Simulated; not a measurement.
The numbers below are computed, except where a source is named.
Sg9+, configuration [Rn] 5f11. Code: a radial shooting solver on a logarithmic mesh with Libxc functionals. Model: scalar-relativistic Kohn-Sham, PBE, spin-polarised, spherical densities, finite nucleus; open shells are filled with parallel spins first (spin-orbit coupling, left out, can overturn this in heavy ions); Fermi nuclear charge, rms radius 5.97 fm (estimated from 0.836 A^(1/3) + 0.57 fm).

Radial electron density D(r) = 4 pi r^2 rho(r):

```
   r/bohr * D(r) (the largest magnitude, 218, reaches the edge; | marks zero)
0.0004736 |    *
 0.000547 |     *
0.0006317 |      *
0.0007295 |        *
0.0008358 |         *
0.0009653 |           *
 0.001115 |             *
 0.001287 |               *
 0.001487 |                 *
 0.001717 |                    *
 0.001983 |                       *
 0.002272 |                          *
 0.002624 |                             *
  0.00303 |                               *
   0.0035 |                                  *
 0.004042 |                                     *
 0.004668 |                                      *
  0.00539 |                                        *
 0.006176 |                                        *
 0.007132 |                                        *
 0.008237 |                                      *
 0.009513 |                                     *
  0.01099 |                                   *
  0.01269 |                                  *
  0.01465 |                                  *
  0.01679 |                                    *
  0.01939 |                                       *
  0.02239 |                                            *
  0.02586 |                                                 *
  0.02986 |                                                     *
  0.03449 |                                                      *
  0.03983 |                                                    *
  0.04563 |                                                *
   0.0527 |                                            *
  0.06086 |                                           *
  0.07029 |                                             *
  0.08118 |                                                  *
  0.09375 |                                                     *
   0.1083 |                                                    *
    0.124 |                                              *
   0.1433 |                                       *
   0.1654 |                                   *
   0.1911 |                                     *
   0.2207 |                                        *
   0.2548 |                                       *
   0.2943 |                                *
   0.3372 |                       *
   0.3894 |                 *
   0.4497 |               *
   0.5194 |               *
   0.5998 |              *
   0.6927 |            *
      0.8 |         *
   0.9166 |      *
    1.059 |    *
    1.222 |   *
    1.412 | *
     1.63 |*
    1.883 *
    2.175 *
    2.491 *
    2.877 *
    3.323 *
    3.838 *
```

D(r) has 5 maxima, at r = 0.00618, 0.0339, 0.0976, 0.233, 0.519 bohr, and minima at 0.0135, 0.0604, 0.168, 0.461 bohr, inside which lie 1.79, 10.62, 30.25, 63.31 electrons.

Run time: the calculation behind this took 0.34 s on one thread (processor not recorded).
